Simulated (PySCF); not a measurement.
One of the candidates below gave these computed data.

All candidates are C5H9NO.

| technique | computed result |
| --- | --- |
| Polarisability | 69.0 au [CAM-B3LYP/def2-SVPD] |
| Rotational structure | rotational constants A, B, C: 6.405, 1.985, 1.586 GHz [PBE0-D3(BJ)/def2-SVP] |
| UV, first state | lowest singlet excitation: 6.49 eV (191 nm, f = 0.001) [TDDFT CAM-B3LYP/def2-SVPD] |
| UV, strongest line | among the 6 lowest singlet transitions: S3 at 7.32 eV (169 nm, f = 0.149) [TDDFT CAM-B3LYP/def2-SVPD] |
| Dipole | 1.01 D [CAM-B3LYP/def2-SVPD] |

The electronic properties come from PySCF, for the isolated species, density fitting. Levels stand in brackets. Geometry: PBE0-D3(BJ)/def2-SVP, one conformer, isolated molecule.

Task: Which candidate is it?
A. `CC/C=C/C(N)=O`
B. `CC(=O)N=C(C)C`
C. `COC1=NCCC1`

Result: C. It is `COC1=NCCC1`. Numbering: `[CH3:1][O:2][C:3]1=[N:4][CH2:5][CH2:6][CH2:7]1`. Its formula, C5H9NO, gives 2 degrees of unsaturation: 1 ring and 1 π bond in the structure found. The optimised geometry has point group C1 and is an asymmetric top.

The others, at the same levels:
- `CC/C=C/C(N)=O` fails: its computed lowest singlet excitation is 4.96 eV (250 nm, f = 0.000) (against 6.49 eV), static isotropic polarisability is 76.4 au (against 69.0 au) and rotational constant A is 7.454 GHz (against 6.405 GHz).
- `CC(=O)N=C(C)C` fails: its computed lowest singlet excitation is 4.70 eV (264 nm, f = 0.005) (against 6.49 eV), static isotropic polarisability is 73.1 au (against 69.0 au) and rotational constant A is 4.803 GHz (against 6.405 GHz).

Each candidate is one conformer, not necessarily the lowest. Dipoles, sizes and rotational constants follow the conformer. The torsions of the flexible species, by atom-mapped SMILES:
- `[CH3:1][CH2:2]/[CH:3]=[CH:4]/[C:5]([NH2:6])=[O:7]`: C1–C2–C3–C4 -120°, C3–C4–C5–N6 -179°, H–N6–C5–C4 0°, H–N6–C5–C4 180°
- `[CH3:1][C:2](=[O:3])[N:4]=[C:5]([CH3:6])[CH3:7]`: C1–C2–N4–C5 117°

The conformers of `COC1=NCCC1` aren't listed.

Wall-clock times with 16 atoms in the input: PBE0-D3(BJ)/def2-SVP geometry optimisation (3 runs), 39 to 91 s each; TDDFT CAM-B3LYP/def2-SVPD (3 runs), 31 s to 4.7 min each. They ran on one thread of Arm Neoverse V2 or Intel Xeon 6975P-C (where recorded). The times give a sense of scale, and aren't a controlled comparison. Some hosts were shared, so the times are rough.
